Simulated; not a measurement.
At4+, configuration [Hg] 7p1 (not the ground configuration). All-electron calculation, Dirac Kohn-Sham, PBE, spin-unpolarised, spherical densities, point nucleus; open shells are shared between the two j in proportion to 2j + 1. Program: a radial shooting solver on a logarithmic mesh with Libxc functionals.

Normalised radial functions P(r) = r R(r) (large component), r in bohr:

| r | 6s1/2 | 6p3/2 |
|---|---|---|
| 0.0005918 | 0.0328 | 0.0003 |
| 0.000815 | 0.0412 | 0.0006 |
| 0.001113 | 0.0510 | 0.0010 |
| 0.001533 | 0.0627 | 0.0019 |
| 0.002112 | 0.0758 | 0.0033 |
| 0.002885 | 0.0888 | 0.0058 |
| 0.003973 | 0.1008 | 0.0102 |
| 0.005471 | 0.1078 | 0.0176 |
| 0.007474 | 0.1051 | 0.0292 |
| 0.01029 | 0.0859 | 0.0472 |
| 0.01417 | 0.0435 | 0.0726 |
| 0.01952 | -0.0237 | 0.1037 |
| 0.02667 | -0.1014 | 0.1316 |
| 0.03672 | -0.1598 | 0.1395 |
| 0.05057 | -0.1428 | 0.0992 |
| 0.06909 | -0.0190 | -0.0025 |
| 0.09515 | 0.1641 | -0.1376 |
| 0.131 | 0.2268 | -0.1936 |
| 0.179 | 0.0272 | -0.0629 |
| 0.2465 | -0.2800 | 0.1916 |
| 0.3395 | -0.2484 | 0.2634 |
| 0.4638 | 0.1970 | -0.0228 |
| 0.6387 | 0.4949 | -0.3881 |
| 0.8796 | 0.1135 | -0.3265 |
| 1.202 | -0.5863 | 0.1949 |
| 1.655 | -0.9070 | 0.7155 |
| 2.279 | -0.6399 | 0.7676 |
| 3.113 | -0.2408 | 0.4399 |
| 4.287 | -0.0431 | 0.1332 |
| 5.904 | -0.0028 | 0.0170 |
| 8.066 | -0.0001 | 0.0008 |
| 11.11 | 0.0000 | 0.0000 |

6s1/2: eigenvalue -61.843 eV, 5 radial nodes at r = 0.0176, 0.0715, 0.184, 0.411, 0.926 bohr, <r> = 1.78 bohr, 90 % of the charge inside 2.52 bohr. 6p3/2 (empty): eigenvalue -44.122 eV, 4 radial nodes at r = 0.0687, 0.194, 0.456, 1.09 bohr, <r> = 2.18 bohr, 90 % of the charge inside 3.10 bohr.

The calculation behind this needed 0.23 s of wall time on one thread (processor not recorded).
